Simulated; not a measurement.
`N=C(O)Cl` and `N=[C](O)[GeH2][OH]` differ in one atom or group.

PBE0-D4/def2-TZVP geometries, multiplicity 1. Each molecule was computed in one conformer, which needn't be the lowest.

Scalar relativity is left out up to krypton.

| property | `N=C(O)Cl` |
| --- | --- |
| size of the dipole moment (ωB97M-V/def2-TZVPP) / D | 0.39 |
| LUMO energy (PBE0/def2-TZVPP) / eV | 0.14 |
| LUMO energy (PBE/def2-TZVPP) / eV | -0.95 |
| HOMO–LUMO gap (B3LYP/def2-TZVPP) / eV | 8.10 |
| size of the dipole moment (PBE/def2-TZVPP) / D | 0.49 |
| LUMO energy (B3LYP/def2-TZVPP) / eV | -0.13 |

(1) Give the same properties after the change, and the shifts. (An estimate is asked.)

## Answers

(1) The calculation gave: 
```tsv
property	`N=[C](O)[GeH2][OH]`	shift
size of the dipole moment (ωB97M-V/def2-TZVPP) / D	1.14	0.75
LUMO energy (PBE0/def2-TZVPP) / eV	-0.68	-0.82
LUMO energy (PBE/def2-TZVPP) / eV	-1.62	-0.67
HOMO–LUMO gap (B3LYP/def2-TZVPP) / eV	6.60	-1.50
size of the dipole moment (PBE/def2-TZVPP) / D	1.03	0.54
LUMO energy (B3LYP/def2-TZVPP) / eV	-0.94	-0.81
```

With PBE0 the HOMO rises by 0.73 eV and the LUMO falls by 0.82 eV, so the gap narrows by about 1.55 eV. PBE moves the HOMO by 0.71 eV and ωB97M-V by 0.70 eV. Dipoles are sizes alone; their direction can turn.

B3LYP here is the variant with VWN-RPA as its local correlation; programs differ in this.

Positive LUMOs are unbound, so they and the gaps depend on the basis.

Wall-clock times of runs on species here (6 to 10 atoms): PBE0-D4/def2-TZVPP single point (2 runs), 2 to 2.9 s each on 2 to 4 threads; B97M-V/def2-TZVPP single point, 6 s on 2 threads; PBE0-D4/def2-TZVP relaxation (2 runs), 20 to 27 s each on 2 to 4 threads; PBE0-D4/def2-TZVP vibrational analysis, 58 s on 2 threads. They ran on Arm Neoverse V1 or Arm Neoverse V2. The hosts were shared, and the program was a development build.
